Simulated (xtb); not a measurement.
Co, charge +1, triplet (GFN-xTB shapes and energies of metal compounds can be far from the true ones) (a state made from the parent by changing its charge; the spin is typed, not shown lowest); xtb 6.7.1 with GFN0-xTB.

Here is a job for xtb.
```
$ xtb mol.xyz --gfn 0 --chrg 1 --uhf 2 --json

# file mol.xyz
1

Co     0.00000000     0.00000000     0.00000000
```

It wrote (shortened):

```
   ID    Z sym.   atoms
    1   27 Co     1

           -------------------------------------------------
          |                Calculation Setup                |
           -------------------------------------------------

           -------------------------------------------------
          |                 G F N 0 - x T B                 |
           -------------------------------------------------

          ...................................................
          :                      SETUP                      :
          :.................................................:
          :  # basis functions                  10          :
          :  # atomic orbitals                   9          :
          :  # shells                            3          :
          :  # electrons                         8          :
          :  electronic temp.          300.0000000     K    :
          :  accuracy                    1.0000000          :
          :  -> integral cutoff          0.2500000E+02      :
          :  -> integral neglect         0.1000000E-07      :
          ...................................................

         :::::::::::::::::::::::::::::::::::::::::::::::::::::
         ::                     SUMMARY                     ::
         :::::::::::::::::::::::::::::::::::::::::::::::::::::
         :: total energy              -2.084784322185 Eh    ::
         :: gradient norm              0.000000000000 Eh/a0 ::
         :: HOMO-LUMO gap              7.313568000000 eV    ::
         ::.................................................::
         :: H0 energy                 -3.122463058951 Eh    ::
         :: repulsion energy           0.000000000000 Eh    ::
         :: electrostat energy         1.037678736767 Eh    ::
         :: -> Gsolv                   0.000000000000 Eh    ::
         ::    -> Gsasa                0.000000000000 Eh    ::
         ::    -> Gshift               0.000000000000 Eh    ::
         :: dispersion energy          0.000000000000 Eh    ::
         :: short-range corr.          0.000000000000 Eh    ::
         :: add. restraining           0.000000000000 Eh    ::
         :: total charge               1.000000000000 e     ::
         :::::::::::::::::::::::::::::::::::::::::::::::::::::

           -------------------------------------------------
          |                Property Printout                |
           -------------------------------------------------

    * Orbital Energies and Occupations

         #    Occupation            Energy/Eh            Energy/eV
      -------------------------------------------------------------
         1        1.6000           -0.3899083             -10.6099
         2        1.6000           -0.3899083             -10.6099
         3        1.6000           -0.3899083             -10.6099
         4        1.6000           -0.3899083             -10.6099
         5        1.6000           -0.3899083             -10.6099 (HOMO)
         6                         -0.1211396              -3.2964 (LUMO)
         7                         -0.0865023              -2.3538
         8                         -0.0865023              -2.3538
         9                         -0.0865023              -2.3538
      -------------------------------------------------------------
                  HL-Gap            0.2687687 Eh            7.3136 eV
             Fermi-level            0.0000000 Eh            0.0000 eV

     #   Z          covCN         q      C6AA      α(0)
     1  27 Co       0.000     1.000   488.484    57.542

 Mol. C6AA /au·bohr⁶  :        488.484414
 Mol. C8AA /au·bohr⁸  :      42950.438440
 Mol. α(0) /au        :         57.542324

Wiberg/Mayer (AO) data.
largest (>0.10) Wiberg bond orders for each atom

 ---------------------------------------------------------------------------
     #   Z sym  total        # sym  WBO       # sym  WBO       # sym  WBO
 ---------------------------------------------------------------------------
     1  27 Co   0.000
 ---------------------------------------------------------------------------

 dipole moment from electron density (au)
     X       Y       Z
   0.0000   0.0000   0.0000  total (Debye):    0.000

           -------------------------------------------------
          | TOTAL ENERGY               -2.084784322185 Eh   |
          | GRADIENT NORM               0.000000000000 Eh/α |
          | HOMO-LUMO GAP               7.313568000000 eV   |
           -------------------------------------------------

normal termination of xtb
```
